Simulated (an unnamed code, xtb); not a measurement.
# C3H8FNSi: 8 structures ranked

8 gas-phase structures of C3H8FNSi, from a drawn sample of its isomers (lower ones may exist). Each was relaxed with GFN2-xTB; where two conformers were screened, the lower at r2SCAN-D4/def2-SVP is listed:

A. `C=C[Si@H](F)NC`, a singlet
B. `C/C=C/[Si@H](N)F`, a singlet
C. `F[SiH2]NC1CC1`, a singlet
D. `F[C@@H]1CN[SiH2]C1`, a singlet
E. `F[SiH2][C@@H]1CCN1`, a singlet
F. `C=CC[Si@H](N)F`, a singlet
G. `F[C@@H]1CCN[SiH2]1`, a singlet
H. `C/C=N/C[SiH2]F`, a singlet

Q: Which do you expect lowest at r2SCAN-D4/def2-SVP, and how would the others follow?

A: Calculated order at r2SCAN-D4/def2-SVP: B (0.0), F (10.2), A (66.4), C (102.3), H (127.8), D (164.0), E (188.5), G (196.3) kJ/mol.

Energies above the lowest of each column, in kJ/mol; the last columns are at B3LYP-D3(BJ)/def2-SVP geometries and were run for some of them only (a dash: not run or not comparable):

| structure | GFN2-xTB | HF/STO-3G | r2SCAN-D4/def2-SVP | B3LYP-D3(BJ)/def2-SVP | CCSD(T)/def2-SVP + ΔMP2/def2-TZVPP |
| --- | --- | --- | --- | --- | --- |
| B | 56.3 | 66.9 | 0.0 | 0.0 | 0.0 |
| F | 63.0 | 81.5 | 10.2 | 7.7 | 5.8 |
| A | 79.6 | 106.5 | 66.4 | 58.7 | 65.0 |
| C | 0.0 | 113.9 | 102.3 | – | – |
| H | 68.4 | 119.7 | 127.8 | – | – |
| D | 111.6 | 0.0 | 164.0 | – | – |
| E | 92.8 | 92.7 | 188.5 | – | – |
| G | 120.2 | 14.5 | 196.3 | – | – |

CCSD(T)/def2-SVP + ΔMP2/def2-TZVPP puts B lowest of those it was run on; GFN2-xTB picks C, HF/STO-3G picks D. Flexible structures stand in one conformer each, not always the lowest. Frequencies (GFN2-xTB) were run for A, B, F alone. ΔMP2 is the change of the MP2 energy from the smaller to the larger basis.

Over these structures GFN2-xTB departs from r2SCAN-D4/def2-SVP by 55.3 kJ/mol on average once a common shift is removed. The r2SCAN-D4/def2-SVP energy: about 2.3 s on a shared host. (unnamed code, xtb 6.7.1.)

Hardware for the timed runs behind this: 2 threads of Intel Xeon at 2.7 GHz. The machines were shared with other jobs. The unnamed code was a development build.
